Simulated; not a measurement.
All-electron atom: neutral livermorium in [Rn] 5f14 6d10 7s2 7p4 (a chosen configuration; the ground configuration is not known). Calculated with a radial shooting solver on a logarithmic mesh with Libxc functionals: scalar-relativistic Kohn-Sham, r2SCAN, spin-polarised, spherical densities, finite nucleus; open shells are filled with parallel spins first (spin-orbit coupling, left out, can overturn this in heavy ions); meta-GGA in the generalised Kohn-Sham scheme; Fermi nuclear charge, rms radius 6.12 fm (estimated from 0.836 A^(1/3) + 0.57 fm).

Unscreened Slater integrals over Kohn-Sham orbitals (hartree). They are taken over the spin-up orbitals.

| integral | value |
|---|---|
| F0(7p,7p) | 0.30213 |
| F2(7p,7p) | 0.16310 |
| F0(7p,7s) | 0.35132 |
| G1(7p,7s) | 0.16783 |
| F0(7p,6d) | 0.37213 |
| F2(7p,6d) | 0.12359 |
| G1(7p,6d) | 0.050992 |
| G3(7p,6d) | 0.041571 |
| F0(7s,7s) | 0.45411 |
| F0(7s,6d) | 0.51513 |
| G2(7s,6d) | 0.16819 |
| F0(6d,6d) | 0.63910 |
| F2(6d,6d) | 0.34257 |
| F4(6d,6d) | 0.23184 |

Derived for the open shells (J is the average intra-shell exchange parameter used in DFT+U). 7p: J = F2/5 = 0.03262 hartree.

The run behind this took 0.27 s of wall time on one thread (processor not recorded).
